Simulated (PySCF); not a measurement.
# Correlation energy of Rn⁺ (radon, charge +1)

[Xe] 4f14 5d10 6s2 6p5, 2P determinant. All numbers are calculated (PySCF 2.14, scalar relativity through the core potential, in def2-TZVPPD with the def2 core potential (60 electrons) (7s6p4d2f, 59 functions)). Frozen: 5s2 5p6 5d10; 7 electrons correlated.

```csv
level,correlation energy (mhartree)
CCSD,-117.86
(T),-2.96
CCSD(T),-120.82
```

Diagnostics: T1 = 0.0053, D1 = 0.0148, largest double amplitude 0.031.

Spin-orbit coupling, absent here, splits the open shell strongly.

Cost of the coupled-cluster step: about 4 core-seconds, for 7 correlated electrons.
